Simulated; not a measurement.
Relaxations of different proposals for one formula. [H8NSi3]+. Multiplicity 1 throughout.

Start A:

```xyz
12

Si     0.0002    -1.9248     0.0000
N      0.0002    -0.1487     0.0000
Si     1.5382     0.7393     0.0000
Si    -1.5379     0.7393     0.0000
H     -1.2577    -2.6510     0.0000
H      1.2610    -2.6527     0.0000
H      2.7969     1.4659     0.0000
H      0.8073     2.0053     0.0000
H      2.2656    -0.5206     0.0000
H     -2.7991     1.4674     0.0000
H     -0.8078     2.0038     0.0000
H     -2.2668    -0.5232     0.0000
```
Charge +1, spin multiplicity 1.

Method: PBE0/def2-TZVP, restricted.

|  | start | first stationary point | final structure | point group; torsions Si3-N2-Si4-H10, Si4-N2-Si3-H7 (°) | ΔE (kcal/mol) |
|---|---|---|---|---|---|
| A | flat 2D drawing taken as the geometry | saddle of order 4 (C2v; mode on H; against the end: N–Si 1.66/1.93 against 1.64/1.81 Å; sorted bond angles differing by up to 59°) | same bonds | C2v; -60, 60 | 0.2 |
| B | reference geometry (rough xTB geometry) | minimum | same bonds | C2v; -60, -60 | 0.2 |
| C | torsions set: Si3-N2-Si4-H10 = 120 deg, Si4-N2-Si3-H7 = 0 deg | minimum | same bonds | C2v; 180, 60 | 0.2 |
| D | torsions set: Si3-N2-Si4-H10 = 120 deg, Si4-N2-Si3-H7 = 60 deg | minimum | formed Si–Si, Si–H (bonds: 9 H–Si, 3 N–Si, 1 Si–Si) | C1 | 0.0 |
| E | torsions set: Si3-N2-Si4-H10 = 120 deg, Si4-N2-Si3-H7 = 180 deg | minimum | formed Si–Si, Si–H (bonds: 9 H–Si, 3 N–Si, 1 Si–Si) | C1 | 0.0 |
| F | torsions set: Si3-N2-Si4-H10 = 180 deg, Si4-N2-Si3-H7 = 60 deg | minimum | same bonds | C2v; -179, 60 | 0.2 |

A symmetric start tends to keep its symmetry and may stop on a saddle point; such points were followed down their imaginary modes. ΔE is the electronic energy of the final structure above the lowest one found. Bonds are judged by distance (1.2 times the sum of covalent radii, 1.32 for bridging hydrogen, 1.5 where pieces are held stiffly; atoms across a flat four-ring of two O, N, S or halogen bridges, and doubly bridged s-block atoms, are not joined). A few starts can't show that the lowest structure is among them.
